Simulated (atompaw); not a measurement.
What the settings do to the PAW (atompaw) potential of strontium (Sr)

Base potential:

| Quantity | Value |
| --- | --- |
| Element | strontium (Sr) |
| Generator | atompaw 4.2.0.5 |
| Type | PAW |
| Functional | PBE |
| Relativity | scalar-relativistic |
| Frozen core | [Kr] |
| Valence charge | 2 |
| Reference configuration | 4d0 5s1 5p1 |
| Partial waves | 5s (bound): rc 3.00 bohr; 5s channel at 2.8 Ry: rc 3.00 bohr; 5p (bound): rc 3.00 bohr; 5p channel at 0.3 Ry: rc 3.00 bohr; 4d (bound, empty): rc 2.85 bohr; 4d channel at 0.3 Ry: rc 2.85 bohr |
| Local potential | troulliermartins scheme with l = 3 at 1 Ry, radius 2.55 bohr |
| Core correction | smooth core density matched at 2.65 bohr |
| Augmentation charge | besselshape compensation charge, radius 2.40 bohr; PAW radius 3.00 bohr; waves and projectors: custom polynom vanderbiltortho |

All-electron outer shells of the reference configuration (PBE, scalar-relativistic, ld1.x):

```csv
shell,level (eV),outermost node (bohr),outermost maximum (bohr)
4s,-42.22,0.59,1.19
4p,-24.12,0.61,1.33
5s,-4.18,1.64,3.62
4d,-2.17,0.65,2.04
5p,-1.83,1.95,4.77
```

Cutoffs, loose and tight: the cutoffs (Ry, on a coarse ladder) from which the occupation-weighted sum of valence levels, in a spherical-Bessel basis at the reference potential, stays within 10 and 1 mRy of its value at 400 Ry. They see the waves, projectors and local potential, not the compensation charge or the core. A dash means not determined.

A true bound ghost makes a file unfit for plane-wave use even where its test errors are small: the radial tests pick states by their node count and pass the ghost by.

| change | outcome | cutoff, loose | cutoff, tight | bound ghosts |
| --- | --- | --- | --- | --- |
| base | generated | 6 Ry | 8 Ry | s, p |
| local potential troulliermartins scheme with l = 3 at 1 Ry, radius 2.98 bohr | generated | 6 Ry | 8 Ry | s, p |
| augmentation besselshape compensation charge, radius 2.82 bohr; PAW radius 3.00 bohr; waves and projectors: custom polynom vanderbiltortho | generated | 6 Ry | 8 Ry | s, p |
| augmentation besselshape compensation charge, radius 2.40 bohr; PAW radius 3.00 bohr; waves and projectors: custom rrkj vanderbiltortho | failed: atompaw: The overlap operator has at least one negative eigenvalue! | – | – | – |
| wave 5p (bound): rc 3.00 bohr becomes 5p (bound): rc 2.00 bohr | failed: atompaw: The overlap operator has at least one negative eigenvalue! | – | – | – |

What comes out with this change to the base: core [Ar] 3d10, valence charge 10; reference 4s2 4p6 4d1 5s1 5p0; waves now 4s (bound): rc 1.90 bohr; 5s (bound): rc 3.00 bohr; 4p (bound): rc 2.25 bohr; 5p (bound): rc 3.00 bohr; 4d (bound): rc 3.00 bohr; 4d channel at 4.9 Ry: rc 3.00 bohr; local potential troulliermartins scheme with l = 3 at 1 Ry, radius 1.95 bohr; core correction smooth core density matched at 1.75 bohr; augmentation besselshape compensation charge, radius 2.85 bohr; PAW radius 3.00 bohr; waves and projectors: custom polynom vanderbiltortho?

outcome: generated; cutoff, loose: 15 Ry; cutoff, tight: 25 Ry; bound ghosts: none.

What comes out with this change to the base: reference 4d0 5s2 5p0?

outcome: generated; cutoff, loose: 6 Ry; cutoff, tight: 6 Ry; bound ghosts: s, p.

Cost: 7 timed runs behind this (2 unconverged or failed) lasted 9.2 to 9.8 s of wall time each (median 9.7 s), on one thread (processor not recorded).
